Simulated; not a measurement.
All-electron atom: Zr in [Kr] 4d1 5s2 6s1 (not the ground configuration).

All-electron calculation, scalar-relativistic Kohn-Sham, PBE, spin-polarised, spherical densities, finite nucleus; open shells are filled with parallel spins first (spin-orbit coupling, left out, can overturn this in heavy ions); Fermi nuclear charge, rms radius 4.2694 fm. Program: a radial shooting solver on a logarithmic mesh with Libxc functionals.

Energy parts (eV):
| part | energy |
|---|---|
| total | -97914.894 |
| kinetic | 100676.645 |
| electron-nucleus | -235516.832 |
| Hartree | 40018.132 |
| exchange-correlation | -3092.839 |

Orbitals (lengths in bohr, moments of r in powers of bohr):
[
 {"orbital": "1s down", "occ.": "1", "eigenvalue (eV)": "-17831.22", "<r^4>": "8.872e-06"},
 {"orbital": "1s up", "occ.": "1", "eigenvalue (eV)": "-17831.22", "<r^4>": "8.872e-06"},
 {"orbital": "2s up", "occ.": "1", "eigenvalue (eV)": "-2476.602", "<r^4>": "0.001674"},
 {"orbital": "2s down", "occ.": "1", "eigenvalue (eV)": "-2476.513", "<r^4>": "0.001674"},
 {"orbital": "2p up", "occ.": "3", "eigenvalue (eV)": "-2209.241", "<r^4>": "0.001202"},
 {"orbital": "2p down", "occ.": "3", "eigenvalue (eV)": "-2209.176", "<r^4>": "0.001202"},
 {"orbital": "3s up", "occ.": "1", "eigenvalue (eV)": "-411.4695", "<r^4>": "0.09048"},
 {"orbital": "3s down", "occ.": "1", "eigenvalue (eV)": "-411.4192", "<r^4>": "0.09046"},
 {"orbital": "3p up", "occ.": "3", "eigenvalue (eV)": "-324.3690", "<r^4>": "0.1019"},
 {"orbital": "3p down", "occ.": "3", "eigenvalue (eV)": "-324.3134", "<r^4>": "0.1019"},
 {"orbital": "3d up", "occ.": "5", "eigenvalue (eV)": "-181.4509", "<r^4>": "0.1216"},
 {"orbital": "3d down", "occ.": "5", "eigenvalue (eV)": "-181.3656", "<r^4>": "0.1214"},
 {"orbital": "4s up", "occ.": "1", "eigenvalue (eV)": "-61.1576", "<r^4>": "4.148"},
 {"orbital": "4s down", "occ.": "1", "eigenvalue (eV)": "-60.5704", "<r^4>": "4.110"},
 {"orbital": "4p up", "occ.": "3", "eigenvalue (eV)": "-38.9624", "<r^4>": "7.048"},
 {"orbital": "4p down", "occ.": "3", "eigenvalue (eV)": "-38.2883", "<r^4>": "7.001"},
 {"orbital": "4d up", "occ.": "1", "eigenvalue (eV)": "-9.0536", "<r^4>": "45.82"},
 {"orbital": "4d down", "occ.": "0", "eigenvalue (eV)": "-8.3255", "<r^4>": "49.77"},
 {"orbital": "5s up", "occ.": "1", "eigenvalue (eV)": "-7.9470", "<r^4>": "234.1"},
 {"orbital": "5s down", "occ.": "1", "eigenvalue (eV)": "-7.5342", "<r^4>": "253.5"},
 {"orbital": "5p up", "occ.": "0", "eigenvalue (eV)": "-3.9849", "<r^4>": "745.7"},
 {"orbital": "5p down", "occ.": "0", "eigenvalue (eV)": "-3.7425", "<r^4>": "732.0"},
 {"orbital": "6s up", "occ.": "1", "eigenvalue (eV)": "-1.5577", "<r^4>": "10600"},
 {"orbital": "5d up", "occ.": "0", "eigenvalue (eV)": "-0.7564", "<r^4>": "15440"}
]

The highest occupied level is 6s up at -1.558 eV. The configuration is held as typed, so some empty levels lie below it. Spin moment in Bohr magnetons: 2. The density falls to 0.001 e/bohr^3 at r = 4.74 bohr. The electron density at the nucleus is 7.612e+04 e/bohr^3 (large components only). The spin density at the nucleus is 1.273 e/bohr^3 (1s 0.010, 2s -0.147, 3s 0.099, 4s -0.762, 5s 0.701, 6s 1.372).

Timing: the run behind this needed 0.32 s on one thread (processor not recorded).
